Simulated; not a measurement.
SnH2Me(nBu) (C₅H₁₄Sn). The state is a singlet with charge 0. Geometry r2SCAN-D4/def2-SVP; atoms count from 1.

```xyz
20

C     1.663   -0.116    3.340
C     0.105   -0.230    0.140
C     0.065    0.273   -1.304
C    -0.952   -0.450   -2.196
C    -2.404   -0.263   -1.771
Sn    1.620    0.739    1.357
H     3.157    0.540    0.605
H     1.280    2.424    1.458
H     2.451    0.357    3.943
H     1.864   -1.196    3.279
H     0.695    0.038    3.839
H     0.306   -1.316    0.170
H    -0.862   -0.074    0.649
H    -0.158    1.358   -1.316
H     1.067    0.170   -1.759
H    -0.827   -0.090   -3.233
H    -0.706   -1.528   -2.219
H    -3.094   -0.755   -2.474
H    -2.598   -0.688   -0.773
H    -2.673    0.806   -1.734
```

In the def2 sets Sn takes a core potential; there is no spin–orbit coupling. Another isomer (singlet) lies 0.48 eV lower at PBE0-D4/def2-TZVP; other spin states weren't run for this one.

Estimate the Mulliken populations from the PBE0/def2-TZVP orbitals of the program.


```tsv
atom	charge (e)
C1	-0.65
C2	-0.52
C3	-0.20
C4	-0.14
C5	-0.40
Sn6	0.59
H7	-0.08
H8	-0.08
H9	0.15
H10	0.14
H11	0.14
H12	0.12
H13	0.13
H14	0.11
H15	0.12
H16	0.10
H17	0.09
H18	0.13
H19	0.12
H20	0.11
```
Mulliken values depend strongly on the basis.

And the Mayer bond orders between heavy atoms (over 0.3)?

C1–Sn6 0.91 (2.16 Å); C2–C3 0.99 (1.53 Å); C2–Sn6 0.89 (2.17 Å); C3–C4 0.99 (1.53 Å); C4–C5 1.00 (1.53 Å).
